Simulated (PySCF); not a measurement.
Ranking problems on computed properties.

All species are isolated and taken at one optimised geometry (atoms past krypton carry core potentials, spin–orbit coupling is left out); the electronic structure was computed with PySCF and density fitting.

Dipoles, sizes and rotational constants follow the conformer. The torsions of the flexible species, by atom-mapped SMILES:
- `[CH3:1][CH2:2][CH2:3][C:4]#[C:5][C:6](=[O:7])[O:8][CH3:9]`: C1–C2–C3–C4 62°, C5–C6–O8–C9 179°
- `[CH2:1]=[CH:2][C:3](=[Se:4])[O:5][CH3:6]`: C1–C2–C3–Se4 0°, C2–C3–O5–C6 180°
- `[CH3:1][c:2]1[cH:3][cH:4][cH:5][c:6]([C:7](=[O:8])[F:9])[cH:10]1`: C5–C6–C7–O8 179°
- `[F:1][C:2]([F:3])=[C:4]([F:5])[C:6]([F:7])([F:8])[F:9]`: C2–C4–C6–F7 -117°
- `[O:1]=[CH:2][c:3]1[cH:4][cH:5][c:6]([CH2:7][F:8])[cH:9][cH:10]1`: O1–C2–C3–C4 -179°, C5–C6–C7–F8 -1°

Question: Rank by HOMO energy, lowest first (CAM-B3LYP/def2-SVPD at PBE0-D3(BJ)/def2-SVP geometries).
A. `[H][Sn][H]`
B. `CCCC#CC(=O)OC`
C. `[H][Ga]([H])[I]`
D. `Cc1cccc(C(=O)F)c1`
E. `C=CC(=[Se])OC`

Answer: B (-9.22 eV), D (-8.84 eV), C (-8.69 eV), A (-7.84 eV), E (-7.50 eV).

Question: Give the two extremes of that set in hartree.

Answer: `CCCC#CC(=O)OC`: -0.339 Eh; `C=CC(=[Se])OC`: -0.276 Eh.

Question: Rank by vertical ionisation energy, highest first (ΔSCF CAM-B3LYP/def2-SVPD at PBE0-D3(BJ)/def2-SVP geometries).
A. `FC(F)=C(F)C(F)(F)F`
B. `[GaH2][I]`
C. `C#CCC#C`
D. `[H][Sn][H]`
E. `Cc1cccc(C(=O)F)c1`
F. `C=CC(=[Se])OC`

Answer: A (11.06 eV), C (10.08 eV), B (9.74 eV), E (9.49 eV), D (9.05 eV), F (8.32 eV).

Question: Rank by lowest triplet excitation (Tamm–Dancoff), lowest first (TDA CAM-B3LYP/def2-SVPD at PBE0-D3(BJ)/def2-SVP geometries).
A. `c1cc(C(=O)F)cc(c1)C`
B. `C#CCC#C`
C. `C=CC(=[Se])OC`
D. `[H][Ga]([H])[I]`
E. `[SnH2]`

Answer: E (1.38 eV), C (2.25 eV), A (3.69 eV), D (4.18 eV), B (5.34 eV).

Question: By how much do the two ends of that ranking differ?

Answer: By 3.96 eV, between `C#CCC#C` and `[H][Sn][H]`.

Question: Rank by lowest singlet excitation, lowest first (TDDFT CAM-B3LYP/def2-SVPD at PBE0-D3(BJ)/def2-SVP geometries).
A. `c1c(ccc(c1)CF)C=O`
B. `C(#C)CC#C`
C. `[SnH2]`
D. `FC(F)=C(F)C(F)(F)F`
E. `Cc1cccc(C(=O)F)c1`
F. `[GaH2][I]`
G. `C(OC)(=[Se])C=C`

Answer: C (2.30 eV), G (2.53 eV), A (3.91 eV), F (4.33 eV), E (4.89 eV), B (6.43 eV), D (7.08 eV).

Question: By how much do the two ends of that ranking differ?

Answer: By 4.78 eV, between `FC(F)=C(F)C(F)(F)F` and `[H][Sn][H]`.

Question: Rank by HOMO–LUMO gap, highest first (CAM-B3LYP/def2-SVPD at PBE0-D3(BJ)/def2-SVP geometries).
A. `[H][Sn][H]`
B. `CCCC#CC(=O)OC`
C. `[H][Ga]([H])[I]`
D. `Cc1cccc(C(=O)F)c1`
E. `C=CC(=[Se])OC`
F. `C#CCC#C`

Answer: F (10.33 eV), B (9.31 eV), D (7.95 eV), C (7.53 eV), E (6.21 eV), A (5.82 eV).

Question: Give the two extremes of that set in kcal/mol.

Answer: `[H][Sn][H]`: 134 kcal/mol; `C#CCC#C`: 238 kcal/mol.

Question: Rank by electronic spatial extent ⟨r²⟩ about the centre of nuclear charge, highest first (CAM-B3LYP/def2-SVPD at PBE0-D3(BJ)/def2-SVP geometries).
A. `C=CC(=[Se])OC`
B. `O=Cc1ccc(CF)cc1`
C. `CCCC#CC(OC)=O`
D. `C#CCC#C`
E. `FC(F)=C(F)C(F)(F)F`

Answer: C (2047 bohr²), B (1775 bohr²), E (1049 bohr²), A (923 bohr²), D (476 bohr²).

Timing: 8 timed runs behind this (TDDFT CAM-B3LYP/def2-SVPD; inputs of 3 to 19 atoms) took 1.3 s to 5.4 min of wall time each (median 93 s), on one thread of Arm Neoverse N1 or Arm Neoverse V1 (where recorded). Some hosts were shared with other jobs.
